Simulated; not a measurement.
Gas-phase electronic energies from the program, PBE0-D4/def2-TZVP geometries. CBS: MP2 limit from def2 TZ/QZ plus the TZ coupled-cluster correction, frozen cores. This one scheme is used for every species. Functionals use def2-TZVPP. B3LYP here is the variant with VWN-RPA as its local correlation; programs differ in this. HSE06 is defined as in plane-wave codes. Scalar relativity is left out up to krypton. Each species was taken in one conformer, which may not be the lowest.

Consider the cleavage of the B–Zn bond: `CO[BH][ZnH]` + H–F → `COBF` + `[ZnH2]`.

```
         level  ΔE (kJ/mol)  difference from CCSD(T)/CBS
   LDA (SPW92)       -175.8                         -5.7
     r2SCAN-D4       -184.5                        -14.4
    r2SCANh-D4       -185.2                        -15.1
           PBE       -168.6                          1.5
        revPBE       -166.6                          3.5
         B3LYP       -184.6                        -14.5
         HSE06       -175.0                         -4.9
     CAM-B3LYP       -191.3                        -21.2
 CCSD/def2-SVP       -195.2                        -25.1
MP2/def2-TZVPP       -176.2                         -6.1
   CCSD(T)/CBS       -170.1                            0
```

Largest T1 diagnostic among the species: 0.016.

Leaving LDA and LC-ωPBE aside and taking each functional with its dispersion term where it has one, the values, not all of them listed here, spread over 32.4 kJ/mol, from B97M-V to revPBE-D4. LDA lies −7.2 kJ/mol from PBE without D4. In def2-TZVPP, CCSD(T) changes the Hartree–Fock value by +34.5 kJ/mol (the triples alone add +4.2 kJ/mol) and MP2 by +35.1 kJ/mol.

Wall times of runs on species here (2 to 9 atoms): revPBE-D4/def2-TZVPP single point (4 runs), 0.15 to 1.9 s each; LC-wPBE/def2-TZVPP single point (2 runs), 1.6 to 1.9 s each; B97M-V/def2-TZVPP single point (4 runs), 0.45 to 7.5 s each; PBE0-D4/def2-TZVP vibrational analysis (4 runs), 1.2 s to 1.7 min each. They ran on 2 to 4 threads of Arm Neoverse V2 (where recorded). Some hosts were shared with other jobs. The program was a development build.
